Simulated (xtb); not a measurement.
xtb input (GFN1-xTB):

```bash
xtb mol.xyz --gfn 1 --sp --chrg -1 --uhf 0
```
mol.xyz:
```
5

Ga     0.33229674     0.09962386     0.36596543
O      0.54446695     0.03557473    -1.56196276
H     -0.29118963    -0.18596325    -1.99132501
O     -1.55636113    -0.33894457     0.44754231
H     -1.91485587    -0.47541784    -0.43823955
```

Output:

```
-----------------------------------------------------------
     |                   =====================                   |
     |                           x T B                           |
     |                   =====================                   |
     |                         S. Grimme                         |
     |          Mulliken Center for Theoretical Chemistry        |
     |                    University of Bonn                     |
      -----------------------------------------------------------

   xtb is free software: you can redistribute it and/or modify it under
   the terms of the GNU Lesser General Public License as published by
   the Free Software Foundation, either version 3 of the License, or
   (at your option) any later version.

   xtb is distributed in the hope that it will be useful,
   but WITHOUT ANY WARRANTY; without even the implied warranty of
   MERCHANTABILITY or FITNESS FOR A PARTICULAR PURPOSE.  See the
   GNU Lesser General Public License for more details.

   Cite this work as:
   * C. Bannwarth, E. Caldeweyher, S. Ehlert, A. Hansen, P. Pracht,
     J. Seibert, S. Spicher, S. Grimme, WIREs Comput. Mol. Sci., 2020, 11,
     e01493. DOI: 10.1002/wcms.1493

   for GFN2-xTB:
   * C. Bannwarth, S. Ehlert and S. Grimme., J. Chem. Theory Comput., 2019,
     15, 1652-1671. DOI: 10.1021/acs.jctc.8b01176
   for GFN1-xTB:
   * S. Grimme, C. Bannwarth, P. Shushkov, J. Chem. Theory Comput., 2017,
     13, 1989-2009. DOI: 10.1021/acs.jctc.7b00118
   for GFN0-xTB:
   * P. Pracht, E. Caldeweyher, S. Ehlert, S. Grimme, ChemRxiv, 2019, preprint.
     DOI: 10.26434/chemrxiv.8326202.v1
   for GFN-FF:
   * S. Spicher and S. Grimme, Angew. Chem. Int. Ed., 2020, 59, 15665-15673.
     DOI: 10.1002/anie.202004239

   for ALPB and GBSA implicit solvation:
   * S. Ehlert, M. Stahn, S. Spicher, S. Grimme, J. Chem. Theory Comput.,
     2021, 17, 4250-4261. DOI: 10.1021/acs.jctc.1c00471

   for ddCOSMO and CPCM-X implicit solvation:
   * M. Stahn, S. Ehlert, S. Grimme, J. Phys. Chem. A,
     2023, XX, XXXX-XXXX. DOI: 10.1021/acs.jpca.3c04382

   for DFT-D4:
   * E. Caldeweyher, C. Bannwarth and S. Grimme, J. Chem. Phys., 2017,
     147, 034112. DOI: 10.1063/1.4993215
   * E. Caldeweyher, S. Ehlert, A. Hansen, H. Neugebauer, S. Spicher,
     C. Bannwarth and S. Grimme, J. Chem. Phys., 2019, 150, 154122.
     DOI: 10.1063/1.5090222
   * E. Caldeweyher, J.-M. Mewes, S. Ehlert and S. Grimme, Phys. Chem. Chem. Phys.
     2020, 22, 8499-8512. DOI: 10.1039/D0CP00502A

   for sTDA-xTB:
   * S. Grimme and C. Bannwarth, J. Chem. Phys., 2016, 145, 054103.
     DOI: 10.1063/1.4959605

   in the mass-spec context:
   * V. Asgeirsson, C. Bauer and S. Grimme, Chem. Sci., 2017, 8, 4879.
     DOI: 10.1039/c7sc00601b
   * J. Koopman and S. Grimme, ACS Omega 2019, 4, 12, 15120-15133.
     DOI: 10.1021/acsomega.9b02011

   for metadynamics refer to:
   * S. Grimme, J. Chem. Theory Comput., 2019, 155, 2847-2862
     DOI: 10.1021/acs.jctc.9b00143

   for SPH calculations refer to:
   * S. Spicher and S. Grimme, J. Chem. Theory Comput., 2021, 17, 1701-1714
     DOI: 10.1021/acs.jctc.0c01306

   for ONIOM refer to:
   * C. Plett, A. Katbashev, S. Ehlert, S. Grimme, M. Bursch,
     Phys. Chem. Chem. Phys., 2023, 25, 17860-17868. DOI: 10.1039/D3CP02178E

   for DIPRO refer to:
   * J. Kohn, N. Gildemeister, S. Grimme, D. Fazzi, A. Hansen,
     J. Chem. Phys., 2023, just accepted.

   for PTB refer to:
   * S. Grimme, M. Mueller, A. Hansen, J. Chem. Phys., 2023, 158, 124111.
     DOI: 10.1063/5.0137838

   with help from (in alphabetical order)
   P. Atkinson, C. Bannwarth, F. Bohle, G. Brandenburg, E. Caldeweyher
   M. Checinski, S. Dohm, S. Ehlert, S. Ehrlich, I. Gerasimov, C. Hölzer
   A. Katbashev, J. Kohn, J. Koopman, C. Lavigne, S. Lehtola, F. März, M. Müller,
   F. Musil, H. Neugebauer, J. Pisarek, C. Plett, P. Pracht, F. Pultar,
   J. Seibert, P. Shushkov, S. Spicher, M. Stahn, M. Steiner, T. Strunk,
   J. Stückrath, T. Rose, and J. Unsleber

   ID    Z sym.   atoms
    1   31 Ga     1
    2    8 O      2, 4
    3    1 H      3, 5

           -------------------------------------------------
          |                Calculation Setup                |
           -------------------------------------------------

           -------------------------------------------------
          |                 G F N 1 - x T B                 |
           -------------------------------------------------

        Reference                      10.1021/acs.jctc.7b00118
      * Hamiltonian:
        H0-scaling (s, p, d)           1.850000    2.250000    2.000000
        zeta-weighting                 0.000000
      * Dispersion:
        s8                             2.400000
        a1                             0.630000
        a2                             5.000000
        s9                             0.000000
      * Repulsion:
        kExp                           1.500000
        rExp                           1.000000
      * Coulomb:
        alpha                          2.000000
        third order                    atomic
        anisotropic                    false
      * Halogen bond correction:
        rad-scale                      1.300000
        damping                        0.440000

          ...................................................
          :                      SETUP                      :
          :.................................................:
          :  # basis functions                  22          :
          :  # atomic orbitals                  21          :
          :  # shells                           11          :
          :  # electrons                        18          :
          :  # halogen bonds                     0          :
          :  max. iterations                   250          :
          :  Hamiltonian                  GFN1-xTB          :
          :  restarted?                      false          :
          :  GBSA solvation                  false          :
          :  PC potential                    false          :
          :  electronic temp.          300.0000000     K    :
          :  accuracy                    1.0000000          :
          :  -> integral cutoff          0.2500000E+02      :
          :  -> integral neglect         0.1000000E-07      :
          :  -> SCF convergence          0.1000000E-05 Eh   :
          :  -> wf. convergence          0.2000000E-04 e    :
          :  Broyden damping             0.4000000          :
          :  net charge                         -1          :
          :  unpaired electrons                  0          :
          ...................................................

 iter      E             dE          RMSdq      gap      omega  full diag
   1    -12.0914182 -0.120914E+02  0.521E+00    5.77       0.0  T
   2    -12.0988740 -0.745576E-02  0.316E+00    6.09       1.0  T
   3    -12.0992360 -0.362010E-03  0.520E-01    6.12       1.0  T
   4    -12.0992374 -0.146443E-05  0.890E-02    6.12       1.0  T
   5    -12.0992444 -0.691932E-05  0.848E-03    6.12       5.3  T
   6    -12.0992445 -0.114870E-06  0.210E-03    6.12      21.3  T
   7    -12.0992445 -0.318102E-08  0.169E-03    6.12      26.4  T
   8    -12.0992445 -0.464494E-08  0.702E-06    6.12    6368.4  T
   9    -12.0992445 -0.781597E-13  0.165E-06    6.12   27098.3  T

   *** convergence criteria satisfied after 9 iterations ***

         #    Occupation            Energy/Eh            Energy/eV
      -------------------------------------------------------------
         1        2.0000           -0.4956614             -13.4876
       ...           ...                  ...                  ...
         3        2.0000           -0.3469398              -9.4407
         4        2.0000           -0.3333294              -9.0704
         5        2.0000           -0.2987127              -8.1284
         6        2.0000           -0.2559804              -6.9656
         7        2.0000           -0.2391945              -6.5088
         8        2.0000           -0.2372633              -6.4563
         9        2.0000           -0.1711868              -4.6582 (HOMO)
        10                          0.0537400               1.4623 (LUMO)
        11                          0.0765774               2.0838
        12                          0.1342565               3.6533
        13                          0.1444994               3.9320
        14                          0.1762693               4.7965
       ...                                ...                  ...
        21                          0.7132849              19.4095
      -------------------------------------------------------------
                  HL-Gap            0.2249267 Eh            6.1206 eV
             Fermi-level           -0.0587234 Eh           -1.5979 eV

 SCC (total)                   0 d,  0 h,  0 min,  0.002 sec
 SCC setup                      ...        0 min,  0.000 sec (  2.655%)
 Dispersion                     ...        0 min,  0.000 sec (  1.334%)
 classical contributions        ...        0 min,  0.000 sec (  0.550%)
 integral evaluation            ...        0 min,  0.001 sec ( 24.626%)
 iterations                     ...        0 min,  0.001 sec ( 35.987%)
 molecular gradient             ...        0 min,  0.001 sec ( 31.524%)
 printout                       ...        0 min,  0.000 sec (  2.958%)

         :::::::::::::::::::::::::::::::::::::::::::::::::::::
         ::                     SUMMARY                     ::
         :::::::::::::::::::::::::::::::::::::::::::::::::::::
         :: total energy             -12.061083444581 Eh    ::
         :: gradient norm              0.062190554325 Eh/a0 ::
         :: HOMO-LUMO gap              6.120567791985 eV    ::
         ::.................................................::
         :: SCC energy               -12.099244485435 Eh    ::
         :: -> electrostatic           0.247674734662 Eh    ::
         :: repulsion energy           0.039021234691 Eh    ::
         :: dispersion energy         -0.000860193837 Eh    ::
         :: halogen bond corr.         0.000000000000 Eh    ::
         :: add. restraining           0.000000000000 Eh    ::
         :: total charge              -1.000000000000 e     ::
         :::::::::::::::::::::::::::::::::::::::::::::::::::::

           -------------------------------------------------
          |                Property Printout                |
           -------------------------------------------------

    * Orbital Energies and Occupations

         #    Occupation            Energy/Eh            Energy/eV
      -------------------------------------------------------------
         1        2.0000           -0.4956614             -13.4876
         2        2.0000           -0.4945872             -13.4584
         3        2.0000           -0.3469398              -9.4407
         4        2.0000           -0.3333294              -9.0704
         5        2.0000           -0.2987127              -8.1284
         6        2.0000           -0.2559804              -6.9656
         7        2.0000           -0.2391945              -6.5088
         8        2.0000           -0.2372633              -6.4563
         9        2.0000           -0.1711868              -4.6582 (HOMO)
        10                          0.0537400               1.4623 (LUMO)
        11                          0.0765774               2.0838
        12                          0.1342565               3.6533
        13                          0.1444994               3.9320
        14                          0.1762693               4.7965
        15                          0.1782375               4.8501
        16                          0.1794527               4.8832
        17                          0.2243985               6.1062
Note: The following floating-point exceptions are signalling: IEEE_DENORMAL
normal termination of xtb
        18                          0.4809158              13.0864
        19                          0.5114379              13.9169
        20                          0.6804750              18.5167
        21                          0.7132849              19.4095
      -------------------------------------------------------------
                  HL-Gap            0.2249267 Eh            6.1206 eV
             Fermi-level           -0.0587234 Eh           -1.5979 eV

  Mulliken/CM5 charges         n(s)   n(p)   n(d)
     1Ga   -0.17082 -0.13423   1.864  1.032  0.275
     2O    -0.68712 -0.87839   1.668  5.020  0.000
     3H     0.27253  0.44551   0.727  0.000  0.000
     4O    -0.68712 -0.87839   1.668  5.020  0.000
     5H     0.27253  0.44551   0.727  0.000  0.000

Wiberg/Mayer (AO) data.
largest (>0.10) Wiberg bond orders for each atom

 ---------------------------------------------------------------------------
     #   Z sym  total        # sym  WBO       # sym  WBO       # sym  WBO
 ---------------------------------------------------------------------------
     1  31 Ga   2.046 --     2 O    0.997     4 O    0.997
     2   8 O    1.932 --     1 Ga   0.997     3 H    0.908
     3   1 H    0.942 --     2 O    0.908
     4   8 O    1.932 --     1 Ga   0.997     5 H    0.908
     5   1 H    0.942 --     4 O    0.908
 ---------------------------------------------------------------------------

Topologies differ in total number of bonds
Writing topology from bond orders to xtbtopo.mol

 dipole moment from electron density (au)
     X       Y       Z
  -0.4184  -0.1254  -0.4607  total (Debye):    1.614

           -------------------------------------------------
          | TOTAL ENERGY              -12.061083444581 Eh   |
          | GRADIENT NORM               0.062190554325 Eh/α |
          | HOMO-LUMO GAP               6.120567791985 eV   |
           -------------------------------------------------

------------------------------------------------------------------------
------------------------------------------------------------------------
 total:
 SCF:
```
